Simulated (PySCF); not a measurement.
Compound: C9H24N4.
Bonds: C1–N2, N2–C3, N2–C4, C4–N5, N5–C6, N5–C7, C4–N8, N8–C9, N8–C10, C4–N11, N11–C12, N11–C13. Hydrogens: H14, H15, H16 on C1; H17, H18, H19 on C3; H20, H21, H22 on C6; H23, H24, H25 on C7; H26, H27, H28 on C9; H29, H30, H31 on C10; H32, H33, H34 on C12; H35, H36, H37 on C13.

Computed with PBE0-D3(BJ)/def2-SVP geometry optimisation, gas phase in PySCF 2.14.0.

Task: Give the optimised bond lengths and angles.

Result: 
| bond | length (Å) | order |
| --- | --- | --- |
| C1–N2 and 7 like bonds | 1.441 | single |
| N2–C4 and 3 like bonds | 1.467 | single |
| C1–H14 and 15 like bonds | 1.107 | single |
| C1–H16 and 7 like bonds | 1.095 | single |

Bonds in one row agree within 0.01 Å and their mean is given. Orders are formal, as drawn. A selection of angles:
| angle | degrees |
| --- | --- |
| C1–N2–C3 | 111.0 |
| C1–N2–C4 | 116.8 |
| C3–N2–C4 | 119.2 |
| N2–C4–N5 | 106.7 |
| N2–C4–N11 | 115.0 |

Dihedral angles: C1–N2–C4–N5 179° (antiperiplanar); N2–C4–N5–C6 -55° (synclinal); N2–C4–N8–C9 43° (synclinal); N2–C4–N11–C12 75° (synclinal).

N2 (tertiary amine nitrogen) is pyramidal (angles 119.2°, 116.8° and 111.0°, sum 347.0°, 0.31 Å off the plane of its three neighbours). The 12 C–N bonds span 1.441 Å (N8–C10, drawn single) to 1.468 Å (N2–C4, drawn single), a spread of 0.027 Å. Of the pairs four or more bonds apart, N2···H27 is among the closest relative to their van der Waals radii: 2.29 Å, 83 % of the sum of Bondi's values.

Point group: S4 (tolerance 0.08 Å). No frequency check. The numbers are those of one conformer.

Run time: the PBE0-D3(BJ)/def2-SVP geometry optimisation behind this (37 atoms in its input) needed 3.6 min on 2 threads of Intel Xeon Platinum 8488C, with a peak memory of 2.8 GiB. The host was shared, so the time is rough.
